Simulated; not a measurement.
Results of a calculation; reference values are marked as such.
Md+, 100 electrons, occupied as [Hg] 5f13 6p5 7s1 7p1 (not the ground configuration).

Code: a radial shooting solver on a logarithmic mesh with Libxc functionals. Model: Dirac Kohn-Sham, PBE, spin-unpolarised, spherical densities, finite nucleus; open shells are shared between the two j in proportion to 2j + 1; Fermi nuclear charge, rms radius 5.89 fm (estimated from 0.836 A^(1/3) + 0.57 fm).

Energy parts (hartree):
total: -35809.7655
kinetic: 46421.2231
electron-nucleus: -94797.4521
Hartree: 13138.0072
exchange-correlation: -571.5438

Orbitals (lengths in bohr, moments of r in powers of bohr):
orbital      occ.  eigenvalue (hartree)   <1/r>      <r^2>      <r>       <r^4>  small-component weight
1s1/2           2             -5357.216   146.4  0.0001990  0.01181   1.174e-07                1.59e-01
2s1/2           2             -1038.275   37.89   0.002882  0.04866  0.00001510                3.82e-02
2p1/2           2             -1006.192   37.99   0.001934  0.03877   8.324e-06                3.85e-02
2p3/2           4             -779.8758   25.42   0.003088  0.05031  0.00001881                3.12e-02
3s1/2           2             -269.8986   13.61    0.01874   0.1274   0.0005366                1.33e-02
3p1/2           2             -254.8226   13.55    0.01663   0.1188   0.0004450                1.33e-02
3p3/2           4             -201.4176   10.21    0.02264   0.1394   0.0008031                1.11e-02
3d3/2           4             -177.6880   10.11    0.01678   0.1196   0.0004956                1.10e-02
3d5/2           6             -167.5074   9.509    0.01835   0.1255   0.0005823                1.05e-02
4s1/2           2             -72.59780   5.839    0.08529   0.2746     0.01041                5.00e-03
4p1/2           2             -65.52521   5.736    0.08393   0.2712     0.01031                4.91e-03
4p3/2           4             -50.96385   4.593     0.1094   0.3103     0.01736                4.07e-03
4d3/2           4             -39.80582   4.421     0.1062   0.3037     0.01725                3.85e-03
4d5/2           6             -37.23556   4.209     0.1139   0.3148     0.01976                3.66e-03
4f5/2           6             -22.53094   3.973     0.1025   0.2971     0.01815                3.31e-03
4f7/2           8             -21.81273   3.894     0.1060   0.3023     0.01936                3.23e-03
5s1/2           2             -17.05043   2.655     0.3471   0.5569      0.1682                1.75e-03
5p1/2           2             -14.10296   2.545     0.3687   0.5727      0.1930                1.65e-03
5p3/2           4             -10.30397   2.104     0.4816   0.6548      0.3302                1.32e-03
5d3/2           4              -5.99177   1.884     0.5799   0.7144      0.5047                1.10e-03
5d5/2           6              -5.43249   1.798     0.6263   0.7424      0.5906                1.03e-03
6s1/2           2              -2.73163   1.102      1.681    1.226       4.076                4.23e-04
6p1/2     1.66667              -1.84584  0.9810      2.080    1.360       6.467                3.41e-04
6p3/2     3.33333              -1.25375  0.7914      2.993    1.629       13.62                2.35e-04
5f5/2     5.57143              -0.71351   1.281      1.332    1.044       3.813                5.61e-04
5f7/2     7.42857              -0.63311   1.239      1.438    1.081       4.576                5.31e-04
7s1/2           1              -0.44564  0.3886      11.74    3.238       204.5                5.80e-05
7p1/2    0.333333              -0.29089  0.3145      17.59    3.957       465.9                3.76e-05
7p3/2    0.666667              -0.23492  0.2677      23.90    4.619       845.9                2.86e-05

The highest occupied level is 7p3/2 at -6.392 eV. The electron density at the nucleus is 1.328e+07 e/bohr^3. Summed over all electrons, <r^2> = 81.60 bohr^2, which gives a Langevin (diamagnetic) susceptibility term of -64.6 x 10^-6 cm^3/mol.

Run time: the calculation behind this needed 0.29 s of wall time on one thread (processor not recorded).
